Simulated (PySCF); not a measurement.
Several orderings of computed values.

Species are written as SMILES; each is one conformer at its optimised geometry, gas phase, non-relativistic unless stated; the electronic structure was computed with PySCF and density fitting.

The conformers computed, where there is a choice (atom-mapped SMILES and torsion angles):
- `[CH2:1]=[C:2]([CH3:3])[C@H:4]([CH3:5])[CH2:6][CH3:7]`: C1–C2–C4–C5 -125°, C2–C4–C6–C7 -60°
- `[CH3:1][CH2:2][C@@H:3]1[CH2:4][CH2:5][C@@H:6]1[CH3:7]`: C1–C2–C3–C4 -71°
- `[CH3:1][CH2:2][CH2:3][C@@H:4]1[CH2:5][C@H:6]1[CH3:7]`: C1–C2–C3–C4 178°, C2–C3–C4–C5 -83°
- `[CH3:1][CH2:2][C:3]([CH3:4])=[C:5]([CH3:6])[CH3:7]`: C1–C2–C3–C4 -88°
- `[CH3:1]/[CH:2]=[C:3](/[CH3:4])[CH:5]([CH3:6])[CH3:7]`: C2–C3–C5–C6 139°
- `[CH2:1]=[CH:2][CH2:3][C:4]([CH3:5])([CH3:6])[CH3:7]`: C1–C2–C3–C4 116°, C2–C3–C4–C5 -179°

**Question.** Rank by HOMO–LUMO gap, highest first (PBE0/def2-SVPD at GFN2-xTB geometries).
A. `C1=C[PH2+]C=CC1`
B. `CCC[C@@H]1C[C@H]1C`
C. `CC[C@@H]1CC[C@@H]1C`
D. `C=C(C)[C@H](C)CC`
E. `C(=C(CC)C)(C)C`
F. `C/C=C(/C)C(C)C`

**Answer.** C (8.80 eV), B (8.48 eV), D (7.60 eV), F (7.26 eV), A (7.14 eV), E (6.84 eV).

**Question.** Rank by lowest singlet excitation, highest first (TDDFT PBE0/def2-SVPD at GFN2-xTB geometries).
A. `CC(CC)=C(C)C`
B. `C/C=C(/C)C(C)C`
C. `C=CCC(C)(C)C`
D. `CC[C@@H]1CC[C@@H]1C`

**Answer.** D (7.68 eV), C (7.08 eV), B (6.21 eV), A (5.81 eV).

**Question.** Give the two extremes of that set as wavelengths.

**Answer.** `CCC(C)=C(C)C`: 213 nm; `CC[C@@H]1CC[C@@H]1C`: 161 nm.

**Question.** Rank by lowest triplet excitation (Tamm–Dancoff), highest first (TDA PBE0/def2-SVPD at GFN2-xTB geometries).
A. `C=C(C)[C@H](C)CC`
B. `CC(C)/C(=C\C)C`
C. `CC[C@@H]1CC[C@@H]1C`
D. `[C@@H]1([C@@H](C1)C)CCC`

**Answer.** C (7.52 eV), D (7.33 eV), A (4.40 eV), B (4.19 eV).

**Question.** By how much do the two ends of that ranking differ?

**Answer.** By 3.33 eV, between `CC[C@@H]1CC[C@@H]1C` and `C/C=C(/C)C(C)C`.

**Question.** Rank by static isotropic polarisability, highest first (PBE0/def2-SVPD at GFN2-xTB geometries).
A. `C1=C[PH2+]C=CC1`
B. `CCC[C@@H]1C[C@H]1C`
C. `CC[C@@H]1CC[C@@H]1C`
D. `C/C=C(/C)C(C)C`

**Answer.** D (86.0 au), B (83.7 au), C (81.4 au), A (70.7 au).

**Question.** By how much do the two ends of that ranking differ?

**Answer.** By 15.3 au, between `C/C=C(/C)C(C)C` and `C1=C[PH2+]C=CC1`.

**Question.** Rank by electronic spatial extent ⟨r²⟩ about the centre of nuclear charge, lowest first (PBE0/def2-SVPD at GFN2-xTB geometries).
A. `CCC[C@@H]1C[C@H]1C`
B. `CCC(C)=C(C)C`
C. `C=C(C)[C@H](C)CC`
D. `C1=C[PH2+]C=CC1`

**Answer.** D (635 bohr²), C (901 bohr²), B (961 bohr²), A (1227 bohr²).

**Question.** Rank by HOMO energy, highest first (PBE0/def2-SVPD at GFN2-xTB geometries).
A. `CCC(C)=C(C)C`
B. `C=C(C)[C@H](C)CC`
C. `CCC[C@@H]1C[C@H]1C`
D. `C=CCC(C)(C)C`
E. `CC[C@@H]1CC[C@@H]1C`
F. `C/C=C(/C)C(C)C`

**Answer.** A (-6.25 eV), F (-6.59 eV), B (-7.06 eV), D (-7.38 eV), C (-7.57 eV), E (-8.01 eV).

**Question.** Give the two extremes of that set in hartree.

**Answer.** `CC[C@@H]1CC[C@@H]1C`: -0.294 Eh; `CCC(C)=C(C)C`: -0.230 Eh.

Time and hardware: 7 timed runs behind this (TDDFT PBE0/def2-SVPD; inputs of 14 to 21 atoms) needed 34 s to 2.3 min of wall time each (median 54 s), on one thread of various AMD EPYC, Arm Neoverse and Intel Xeon processors (where recorded). Some hosts were shared with other jobs.
